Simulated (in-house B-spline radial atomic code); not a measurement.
Ionisation energies along the 57-electron series, configuration [Kr] 4d10 4f11, as differences of self-consistent energies. Dirac energy differences include first-order Breit, QED and recoil terms. NIST's values go from ground level to ground level; the uncertainty of those that are theory runs from under 0.1 % in few-electron ions to several per cent in heavy many-electron ones. Computed with an all-electron radial atomic-structure program (B-spline basis): Dirac-Hartree-Fock, average of the configuration, finite nuclei.

```tsv
ion	configuration after	ionisation energy (eV)	IE/(q+1)² (eV)	Breit and QED recoil part (eV)	tabulated value (eV)	tabulated kind	computed minus tabulated (eV)
Hf15+	[Kr] 4d10 4f10	339.0	1.3241	0.067353	359	tabulated theory	-20.0
Ta16+	[Kr] 4d10 4f10	379.3	1.3126	0.066296	396	tabulated theory	-16.7
W17+	[Kr] 4d10 4f10	421.6	1.3012	0.063807	420.7	semi-empirical	0.9
Re18+	[Kr] 4d10 4f10	465.7	1.2901	0.05986	476	tabulated theory	-10.3
Os19+	[Kr] 4d10 4f10	511.7	1.2793	0.054423	520	tabulated theory	-8.3
Ir20+	[Kr] 4d10 4f10	559.5	1.2687	0.047471	560	tabulated theory	-0.5
Pt21+	[Kr] 4d10 4f10	?	?	?	?	tabulated theory	?
Au22+	[Kr] 4d10 4f10	?	?	?	?	tabulated theory	?
Hg23+	[Kr] 4d10 4f10	713.7	1.2391	0.01716	710	tabulated theory	3.7
Tl24+	[Kr] 4d10 4f10	768.7	1.23	0.0037856	760	tabulated theory	8.7
Pb25+	[Kr] 4d10 4f10	825.5	1.2212	-0.011289	810	tabulated theory	15.5
Bi26+	[Kr] 4d10 4f10	884.0	1.2127	-0.028104	870	tabulated theory	14.0
Po27+	[Kr] 4d10 4f10	944.3	1.2045	-0.046701	930	tabulated theory	14.3
At28+	[Kr] 4d10 4f10	1006.4	1.1967	-0.067111	990	tabulated theory	16.4
Rn29+	[Kr] 4d10 4f10	?	?	?	?	tabulated theory	?
Fr30+	[Kr] 4d10 4f10	1135.8	1.1818	-0.11359	1110	tabulated theory	25.8
Ra31+	[Kr] 4d10 4f10	1203.1	1.1749	-0.13973	1180	tabulated theory	23.1
```

Fill in the row of Pt21+.

ionisation energy (eV): 609.1; IE/(q+1)² (eV): 1.2585; Breit and QED recoil part (eV): 0.038962; tabulated value (eV): 610; computed minus tabulated (eV): -0.9.

Fill in the row of Au22+.

ionisation energy (eV): 660.5; IE/(q+1)² (eV): 1.2486; Breit and QED recoil part (eV): 0.028875; tabulated value (eV): 650; computed minus tabulated (eV): 10.5.

Fill in the row of Rn29+.

ionisation energy (eV): 1070.2; IE/(q+1)² (eV): 1.1891; Breit and QED recoil part (eV): -0.089405; tabulated value (eV): 1050; computed minus tabulated (eV): 20.2.

Where a p, d or f electron is removed, the computed value is a mean over both j, so part of the spin-orbit splitting enters the gap to the tabulated one, beside averaging over terms, missing correlation and the tabulated value's own uncertainty.

Cost: 34 timed runs behind this needed 0.56 to 2.2 s of wall time each (median 1 s), on one thread (processor not recorded).
